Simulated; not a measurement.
The numbers below are computed, except where a source is named.
Lr V, configuration [Rn] 5f13 (the NIST ground configuration).

Code: a radial shooting solver on a logarithmic mesh with Libxc functionals. Model: Dirac Kohn-Sham, BLYP, spin-unpolarised, spherical densities, point nucleus; open shells are shared between the two j in proportion to 2j + 1.

Energy parts (eV):
total: -1028151.42
kinetic: 1367537.06
electron-nucleus: -2751482.85
Hartree: 372000.76
exchange-correlation: -16206.38

Orbitals (lengths in bohr, moments of r in powers of bohr):
| orbital | occ. | eigenvalue (eV) | <r^4> | <1/r> | small-component weight |
|---|---|---|---|---|---|
| 1s1/2 | 2 | -153903.9 | 1.034e-07 | 154.8 | 1.68e-01 |
| 2s1/2 | 2 | -30100.00 | 0.00001316 | 40.22 | 4.06e-02 |
| 2p1/2 | 2 | -29101.70 | 7.256e-06 | 39.97 | 4.07e-02 |
| 2p3/2 | 4 | -22253.93 | 0.00001720 | 26.01 | 3.25e-02 |
| 3s1/2 | 2 | -7890.613 | 0.0004695 | 14.34 | 1.41e-02 |
| 3p1/2 | 2 | -7442.235 | 0.0003903 | 14.19 | 1.41e-02 |
| 3p3/2 | 4 | -5817.966 | 0.0007289 | 10.47 | 1.16e-02 |
| 3d3/2 | 4 | -5151.562 | 0.0004475 | 10.38 | 1.15e-02 |
| 3d5/2 | 6 | -4848.073 | 0.0005294 | 9.735 | 1.10e-02 |
| 4s1/2 | 2 | -2168.491 | 0.009050 | 6.131 | 5.35e-03 |
| 4p1/2 | 2 | -1961.089 | 0.008975 | 6.001 | 5.23e-03 |
| 4p3/2 | 4 | -1514.282 | 0.01553 | 4.731 | 4.30e-03 |
| 4d3/2 | 4 | -1198.851 | 0.01528 | 4.561 | 4.08e-03 |
| 4d5/2 | 6 | -1121.260 | 0.01758 | 4.333 | 3.87e-03 |
| 4f5/2 | 6 | -705.6072 | 0.01575 | 4.103 | 3.53e-03 |
| 4f7/2 | 8 | -683.6752 | 0.01683 | 4.018 | 3.44e-03 |
| 5s1/2 | 2 | -541.2352 | 0.1428 | 2.796 | 1.90e-03 |
| 5p1/2 | 2 | -454.5158 | 0.1633 | 2.676 | 1.79e-03 |
| 5p3/2 | 4 | -335.5284 | 0.2865 | 2.185 | 1.43e-03 |
| 5d3/2 | 4 | -211.5962 | 0.4248 | 1.969 | 1.20e-03 |
| 5d5/2 | 6 | -194.1862 | 0.4985 | 1.875 | 1.12e-03 |
| 5f5/2 | 5.57143 | -55.9400 | 2.131 | 1.401 | 6.65e-04 |
| 5f7/2 | 7.42857 | -53.1440 | 2.420 | 1.361 | 6.34e-04 |
| 6s1/2 | 2 | -112.7323 | 3.191 | 1.176 | 4.80e-04 |
| 6p1/2 | 2 | -85.8115 | 4.802 | 1.056 | 3.95e-04 |
| 6p3/2 | 4 | -65.8036 | 9.655 | 0.8530 | 2.77e-04 |

The highest occupied level is 5f7/2 at -53.144 eV. Summed over all electrons, <r^2> = 43.32 bohr^2, which gives a Langevin (diamagnetic) susceptibility term of -34.3 x 10^-6 cm^3/mol.

Run time: the run behind this took 0.2 s of wall time on one thread (processor not recorded).
